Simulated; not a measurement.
**One elementary step**

Start structure (GaH$_{5}$O$_{3}$, singlet), relaxed at PBE0-D4/def2-TZVP:

```xyz
9
angstrom
Ga -0.2311 0.4057 0.4925
H -1.2111 1.6096 0.3618
O -0.8305 -1.3190 0.4519
O 1.3697 0.4671 1.3035
H -0.4240 0.3599 -2.2170
O 0.1736 -0.0420 -1.5786
H -0.3618 -1.8883 1.0654
H 1.6737 1.3500 1.5177
H -0.1585 -0.9431 -1.3973
```

The step: GaH₃O₂ ([OH][GaH][OH]) + H₂O → GaH₃O₃ ([OH][Ga]([OH])[OH]) + H₂; bonds formed: H2–H5; dative contacts that become bonds: Ga1–O6; bonds broken: Ga1–H2, H5–O6. Program: an electronic-structure code. Basis: def2-TZVPP and def2-QZVPP. Cores are frozen in the correlated methods. Filled d shells of the heavier atoms are correlated. The def2 sets are not built for correlating such inner shells, so the correlated values are less sure here. Extrapolation: Hartree–Fock as exp(−7.88 √X), correlation as X^−2.97. Energies below are by CCSD(T) at an estimated basis limit (MP2 extrapolated from triple and quadruple zeta, plus CCSD(T) − MP2 in triple zeta).

**Question.** What are the electronic barrier and the energy of the step, from the start structure to the end structure? (To be estimated.)

**Answer.** Computed: Barrier 32.57 kcal/mol; step energy 6.13 kcal/mol (uphill); reverse barrier, their difference, 26.44 kcal/mol. Barrier and step energy count from the start structure, the reverse barrier from the end structure.

The saddle point: One imaginary mode of 1259i cm⁻¹.
| pair | start (Å) | saddle (Å) | end (Å) |
| --- | --- | --- | --- |
| Ga1–O6 | 2.16 | 1.93 | 1.78 |
| H2–H5 | 2.97 | 1.01 | 0.75 |
| Ga1–H2 | 1.56 | 1.83 | 2.78 |
| H5–O6 | 0.96 | 1.29 | 2.90 |

Zero-point energy (harmonic, PBE0-D4): ZPE is 37.25 kcal/mol at the start and 34.06 kcal/mol at the saddle, so the barrier goes from 32.57 to 29.38 kcal/mol.

First-order rate constant out of the start structure at 298 K by transition-state theory, with harmonic vibrational free energies alone and no tunnelling: ΔA‡ = 29.57 kcal/mol, so k = (kB T/h) exp(−ΔA‡/kB T) ≈ 10^-9 s⁻¹ (an order of magnitude at best: rotation, the number of equivalent paths and anharmonicity are left out).

T1 diagnostic: at most 0.015.

The step is the kind of ligand exchange by which a precursor binds to a hydroxyl group, or is hydrolysed, in atomic layer deposition of oxides.

Labels in which every atom is bracketed show which atoms are joined, not bond orders.

For scale, one of the runs: CCSD(T)/def2-TZVPP, 211 basis functions, launched by `dft run in.yaml --threads 4 --pin off --events-out ev --progress --plain --max-ram 9574MiB`. The run took 2.4 min on 4 CPU threads of an Intel Xeon (shared host), with 3.2 GiB of host memory at its peak.
